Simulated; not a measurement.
Results of a calculation; reference values are marked as such.
All-electron atom: Xe II in [Kr] 4d10 5s2 5p5. Level of theory: Dirac Kohn-Sham, BLYP, spin-unpolarised, spherical densities, finite nucleus; open shells are shared between the two j in proportion to 2j + 1; Fermi nuclear charge, rms radius 4.7859 fm (a radial shooting solver on a logarithmic mesh with Libxc functionals).

Normalised radial functions P(r) = r R(r) (large component), r in bohr:

```
   r/bohr * 4p1/2, o 4p3/2, + 5p1/2 (the largest magnitude, 1.34, reaches the edge; | marks zero, & curves that meet)
  0.00124                             &
 0.001421                             &
 0.001641                             &
 0.001895                             &
 0.002188                             &
 0.002527                             &
 0.002896                             &
 0.003344                             &
 0.003862                             &
  0.00446                             &*
 0.005151                             &*
 0.005901                             +&
 0.006815                             +&
 0.007871                             +&
  0.00909                             |&*
  0.01041                             |&*
  0.01203                             |+&
  0.01389                             |+o*
  0.01604                             |+ &
  0.01853                             |+  &
  0.02123                             | + o*
  0.02451                             | +  o*
  0.02831                             | +   o*
  0.03269                             |  +   o*
  0.03776                             |  +    o*
  0.04326                             |  +     o*
  0.04996                             |  +      &
   0.0577                             |  +      &
  0.06663                             |  +      &
  0.07695                             |  +    *o
  0.08816                             | +   *o
   0.1018                             |+ *o
   0.1176                            *&
   0.1358                        *o + |
   0.1568                   * o    +  |
   0.1797                *o       +   |
   0.2075              *o        +    |
   0.2397              &         +    |
   0.2768                 &       +   |
   0.3196                      o*    +|
   0.3662                             o+*
   0.4229                             |   +   o *
   0.4884                             |      +        o  *
   0.5641                             |       +              o*
   0.6514                             |      +                  o*
   0.7463                             |    +                    &
   0.8619                             |+                     *o
   0.9954                          +  |                 *o
     1.15                     +       |            *o
    1.317                 +           |       *o
    1.521              +              |    &
    1.757             +               | *o
    2.029              +              |&
    2.343               +             &
    2.684                  +          &
      3.1                    +        &
     3.58                       +     &
    4.135                         +   &
    4.775                           + &
    5.471                            +&
    6.318                             &
    7.297                             &
```

4p1/2: eigenvalue -159.46 eV, 2 radial nodes at r = 0.114, 0.355 bohr, <r> = 0.746 bohr, 90 % of the charge inside 1.09 bohr. 4p3/2: eigenvalue -147.13 eV, 2 radial nodes at r = 0.119, 0.369 bohr, <r> = 0.774 bohr, 90 % of the charge inside 1.13 bohr. 5p1/2: eigenvalue -17.778 eV, 3 radial nodes at r = 0.113, 0.343, 0.899 bohr, <r> = 2.13 bohr, 90 % of the charge inside 3.15 bohr.

Time and hardware: the run behind this took 0.17 s of wall time on one thread (processor not recorded).
